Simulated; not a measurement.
Question: These are the eigenvalues of the occupied orbitals of an atom or ion with whole-number occupations (hartree). Calculated with a radial shooting solver on a logarithmic mesh with Libxc functionals: Dirac Kohn-Sham, exchange-only PBE, spin-unpolarised, spherical densities, finite nucleus; Fermi nuclear charge, rms radius of each element as measured or else 0.836 A^(1/3) + 0.57 fm.

orbital  eigenvalue
1s1/2     -4717.747
2s1/2     -896.1500
2p1/2     -866.5548
2p3/2     -692.3890
3s1/2     -229.7270
3p1/2     -215.9785
3p3/2     -175.4020
3d3/2     -153.5311
3d5/2     -145.5008
4s1/2     -60.39029
4p1/2     -54.06168
4p3/2     -43.25586
4d3/2     -33.16984
4d5/2     -31.21153
4f5/2     -17.92992
4f7/2     -17.40118
5s1/2     -14.09315
5p1/2     -11.54633
5p3/2      -8.85439
5d3/2      -5.10633
5d5/2      -4.70376
6s1/2      -2.45592
6p1/2      -1.68625
6p3/2      -1.22482
5f5/2      -0.69271
5f7/2      -0.63887
7s1/2      -0.39785
6d3/2      -0.37992
6d5/2      -0.34640

Which element is it, and in what charge state? The configuration may be excited. Open shells, if any, are shared by 2j + 1.

Answer: Z = 96, curium, charge +1: Cm+ in [Hg] 5f7 6p4 7s2 6d2. The list shows which subshells hold electrons but not how many an open one holds; the 1s level, -4717.7 hartree, gives Z - s = 97.1 by -(Z - s)^2/2, which with screening and relativity narrows Z to a few neighbours, and the depths of the outer levels then fix element, charge and occupations together.

Timing: the calculation behind this took 0.2 s of wall time on one thread (processor not recorded).
